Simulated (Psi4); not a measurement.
The Psi4 input:
```
memory 2 GB

molecule {
0 3
F     2.14150000    0.34950000   -1.18690000
Si    1.48840000    0.31650000    0.24260000
F     2.39280000   -0.51410000    1.21790000
F     1.39320000    1.80110000    0.74870000
O     0.06090000   -0.38600000    0.20130000
Si   -1.47750000   -0.38560000   -0.20660000
F    -1.68300000    0.03600000   -1.70640000
F    -2.29490000    0.62300000    0.67990000
F    -2.02140000   -1.84040000    0.00950000
}

set {
  basis sto-3g
  reference uks
}

energy('b3lyp')
print_variables()
```

**Question.** Give the dipole moment at the level B3LYP/STO-3G (Psi4).

**Answer.** 0.03 D

**Question.** What total energy does B3LYP/STO-3G give?

**Answer.** -1236.5907 Eh

**Question.** What is the computed nuclear repulsion energy (B3LYP/STO-3G)?

**Answer.** 739.3348 Eh

The molecule is hexafluorodisiloxane, run here as a triplet at a fixed geometry. Its ground state is a closed-shell singlet, so the total energy and dipole moment are those of an excited state, which isn't shown to be the lowest triplet.
